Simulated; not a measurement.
Values are calculated unless marked as measured or tabulated.
Species: Ti+. Configuration: [Ar] 3d2 4s1. Level of theory: scalar-relativistic Kohn-Sham, LDA (Slater exchange, Perdew-Wang correlation), spin-polarised, spherical densities, finite nucleus; open shells are filled with parallel spins first; Fermi nuclear charge, rms radius 3.5921 fm (a radial shooting solver on a logarithmic mesh with Libxc functionals).

Unscreened Slater integrals over Kohn-Sham orbitals (cm^-1). They are taken over the spin-up orbitals.

integral,value
"F0(4s,4s)",63594
"F0(4s,3d)",77868
"G2(4s,3d)",13494
"F0(4s,3p)",81201
"G1(4s,3p)",5612.2
"F0(4s,3s)",81757
"G0(4s,3s)",3913.8
"F0(3d,3d)",135520
"F2(3d,3d)",60996
"F4(3d,3d)",37622
"F0(3d,3p)",155030
"F2(3d,3p)",71215
"G1(3d,3p)",88705
"G3(3d,3p)",52939
"F0(3d,3s)",159510
"G2(3d,3s)",66308
"F0(3p,3p)",182580
"F2(3p,3p)",91189
"F0(3p,3s)",188920
"G1(3p,3s)",125140
"F0(3s,3s)",195980

Derived for the open shells (J is the average intra-shell exchange parameter used in DFT+U). 3d: Racah B = F2/49 - 5 F4/441 = 818.3 cm^-1, C = 35 F4/441 = 2986 cm^-1, C/B = 3.65, F4/F2 = 0.617, J = (F2 + F4)/14 = 7044 cm^-1.

Timing: the run behind this needed 0.12 s (wall time) on one thread (processor not recorded).
